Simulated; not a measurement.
Born–Oppenheimer molecular dynamics of B2FH5O2Si (11 atoms, charge 0, multiplicity 1). It goes on from the last frame of an earlier run, with new velocities.

The calculation used RKS B3LYP-D4/6-31G.

| Property | Result |
| --- | --- |
| ensemble | NVT, Nosé–Hoover chain |
| time step | 0.5 fs |
| steps asked | 250 |
| set temperature | 1000 K |
| thermostat | time constant 100 fs, chain length 3 (defaults) |
| seed | 731521 |

Frames 1 fs apart, positions in Å.

Velocities at 90.0 fs (Å/ps):

```
O -5.76 1.35 0.63
B 17.73 -1.45 -3.88
B -6.42 -5.62 5.83
F -2.43 3.33 -1.86
Si -1.64 -2.02 2.11
O 5.74 1.66 -3.10
H 3.80 -3.49 16.66
H -18.14 26.57 -13.26
H -10.24 -22.04 -14.17
H 12.93 -2.61 5.11
H -17.57 23.38 0.20
```

```xyz
11
Properties=species:S:1:pos:R:3 time_fs=90.0 energy_less_start_eV=0.909 T=451
O -1.358 -0.699 0.948
B -0.029 -1.311 0.973
B 1.045 -0.284 0.103
F 2.301 -0.649 -0.331
Si 0.459 1.255 -0.783
O -1.250 1.295 -0.961
H -2.059 -1.196 1.423
H -0.049 -2.360 1.531
H 1.107 2.800 -0.468
H 0.974 0.845 -2.194
H -1.740 0.731 -0.420
11
Properties=species:S:1:pos:R:3 time_fs=91.0 energy_less_start_eV=0.871 T=485
O -1.364 -0.698 0.949
B -0.013 -1.312 0.969
B 1.039 -0.291 0.110
F 2.299 -0.646 -0.333
Si 0.457 1.254 -0.782
O -1.244 1.297 -0.964
H -2.054 -1.198 1.439
H -0.065 -2.334 1.518
H 1.093 2.769 -0.483
H 0.987 0.845 -2.187
H -1.766 0.746 -0.412
11
Properties=species:S:1:pos:R:3 time_fs=92.0 energy_less_start_eV=0.823 T=530
O -1.368 -0.697 0.950
B 0.002 -1.311 0.965
B 1.034 -0.299 0.117
F 2.296 -0.643 -0.335
Si 0.456 1.254 -0.781
O -1.238 1.300 -0.969
H -2.047 -1.200 1.452
H -0.073 -2.317 1.509
H 1.072 2.722 -0.499
H 0.999 0.848 -2.175
H -1.801 0.751 -0.391
11
Properties=species:S:1:pos:R:3 time_fs=93.0 energy_less_start_eV=0.838 T=522
O -1.371 -0.697 0.951
B 0.013 -1.309 0.961
B 1.030 -0.309 0.124
F 2.294 -0.640 -0.336
Si 0.454 1.255 -0.780
O -1.232 1.304 -0.973
H -2.039 -1.200 1.464
H -0.075 -2.310 1.506
H 1.046 2.662 -0.516
H 1.009 0.855 -2.161
H -1.835 0.756 -0.368
11
Properties=species:S:1:pos:R:3 time_fs=94.0 energy_less_start_eV=0.900 T=472
O -1.373 -0.698 0.952
B 0.021 -1.306 0.957
B 1.028 -0.320 0.132
F 2.292 -0.638 -0.336
Si 0.453 1.256 -0.781
O -1.227 1.307 -0.976
H -2.029 -1.200 1.473
H -0.069 -2.316 1.509
H 1.017 2.595 -0.531
H 1.019 0.865 -2.143
H -1.857 0.769 -0.354
11
Properties=species:S:1:pos:R:3 time_fs=95.0 energy_less_start_eV=0.988 T=400
O -1.373 -0.699 0.953
B 0.025 -1.302 0.953
B 1.026 -0.332 0.140
F 2.290 -0.635 -0.337
Si 0.452 1.258 -0.781
O -1.224 1.309 -0.979
H -2.018 -1.201 1.482
H -0.055 -2.331 1.517
H 0.990 2.534 -0.542
H 1.028 0.876 -2.126
H -1.862 0.793 -0.352
11
Properties=species:S:1:pos:R:3 time_fs=96.0 energy_less_start_eV=1.069 T=335
O -1.371 -0.700 0.954
B 0.025 -1.298 0.950
B 1.027 -0.343 0.147
F 2.288 -0.633 -0.337
Si 0.450 1.260 -0.783
O -1.223 1.311 -0.982
H -2.009 -1.202 1.490
H -0.034 -2.351 1.527
H 0.971 2.489 -0.547
H 1.036 0.888 -2.110
H -1.851 0.828 -0.362
11
Properties=species:S:1:pos:R:3 time_fs=97.0 energy_less_start_eV=1.085 T=323
O -1.368 -0.702 0.955
B 0.021 -1.295 0.948
B 1.029 -0.354 0.152
F 2.286 -0.632 -0.337
Si 0.448 1.261 -0.785
O -1.223 1.313 -0.984
H -2.001 -1.206 1.498
H -0.006 -2.370 1.536
H 0.963 2.475 -0.542
H 1.046 0.900 -2.097
H -1.827 0.867 -0.379
11
Properties=species:S:1:pos:R:3 time_fs=98.0 energy_less_start_eV=1.018 T=384
O -1.363 -0.705 0.956
B 0.013 -1.293 0.948
B 1.032 -0.363 0.157
F 2.285 -0.630 -0.336
Si 0.446 1.261 -0.787
O -1.224 1.316 -0.986
H -1.994 -1.211 1.505
H 0.027 -2.383 1.543
H 0.970 2.494 -0.527
H 1.055 0.912 -2.090
H -1.805 0.904 -0.394
11
Properties=species:S:1:pos:R:3 time_fs=99.0 energy_less_start_eV=0.859 T=524
O -1.357 -0.707 0.958
B 0.001 -1.292 0.950
B 1.037 -0.372 0.161
F 2.283 -0.630 -0.336
Si 0.444 1.261 -0.790
O -1.225 1.319 -0.989
H -1.987 -1.216 1.510
H 0.064 -2.388 1.546
H 0.987 2.541 -0.502
H 1.065 0.923 -2.089
H -1.797 0.930 -0.394
11
Properties=species:S:1:pos:R:3 time_fs=100.0 energy_less_start_eV=0.649 T=707
O -1.349 -0.711 0.959
B -0.015 -1.293 0.954
B 1.043 -0.379 0.163
F 2.282 -0.629 -0.334
Si 0.442 1.261 -0.793
O -1.226 1.323 -0.993
H -1.981 -1.220 1.514
H 0.102 -2.384 1.544
H 1.011 2.603 -0.471
H 1.076 0.933 -2.095
H -1.809 0.941 -0.373
11
Properties=species:S:1:pos:R:3 time_fs=101.0 energy_less_start_eV=0.563 T=787
O -1.340 -0.715 0.961
B -0.032 -1.295 0.959
B 1.049 -0.385 0.164
F 2.282 -0.630 -0.333
Si 0.440 1.260 -0.796
O -1.226 1.328 -0.999
H -1.975 -1.223 1.514
H 0.140 -2.371 1.538
H 1.036 2.668 -0.436
H 1.087 0.944 -2.106
H -1.832 0.943 -0.339
```

Of the whole run (125 fs, mean temperature of the second half 643 K): The conserved energy stayed within 0.68 meV per atom of its start (net change 0.4 meV per atom), so the integration is sound. The mean temperature of the second half is 36 % below the set value. A run of 0.12 ps of so small a system gives no equilibrium averages. Limits of this set-up: no polarisation functions.

The run took 9.6 min on 1 thread of Arm Neoverse V2, with other jobs on the host, peak memory 0.13 GiB.
